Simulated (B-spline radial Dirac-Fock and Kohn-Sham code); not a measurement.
These are calculated numbers from a radial atomic solver; the model is relaxed Dirac-Fock hole states (ΔSCF) with Breit and QED corrections and a finite nucleus. Free neutral atoms.

Q: Order these X-ray lines by photon energy, lowest first.
A. Ra Lγ1
B. Nb Kα1
C. Es Lβ6
D. Ac Lβ4
E. Ac Lβ1
F. Cs Kα2

A: D (15189.6 eV), E (15710.4 eV), B (16613.8 eV), A (17842.5 eV), C (18494.1 eV), F (30622.1 eV).
